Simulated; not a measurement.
Species: Sg4+. Configuration: [Rn] 5f14 6d2 (the NIST ground configuration). All-electron calculation, scalar-relativistic Kohn-Sham, LDA (Slater exchange, Perdew-Wang correlation), spin-polarised, spherical densities, point nucleus; open shells are filled with parallel spins first (spin-orbit coupling, left out, can overturn this in heavy ions). Program: a radial shooting solver on a logarithmic mesh with Libxc functionals.

Normalised radial functions P(r) = r R(r), r in bohr:

```
   r/bohr * 6d up (the largest magnitude, 0.81, reaches the edge; | marks zero)
 0.001835                             *
 0.002467                             *
 0.003344                             *
 0.004496                             *
 0.006093                             *
 0.008192                             *
   0.0111                             *
  0.01505                             |*
  0.02023                             |*
  0.02742                             | *
  0.03686                             |   *
  0.04996                             |    *
  0.06716                             |     *
  0.09102                             |    *
   0.1224                             |*
   0.1659                       *     |
    0.223                    *        |
   0.3022                          *  |
   0.4063                             |       *
   0.5507                             |            *
   0.7404                             |   *
    1.003                *            |
    1.349   *                         |
    1.828  *                          |
    2.458          *                  |
    3.331                     *       |
    4.479                           * |
     6.07                             *
```

6d up: eigenvalue -41.202 eV, 3 radial nodes at r = 0.128, 0.329, 0.798 bohr, <r> = 1.88 bohr, 90 % of the charge inside 2.75 bohr.

Run time: the run behind this took 0.5 s of wall time on one thread (processor not recorded).
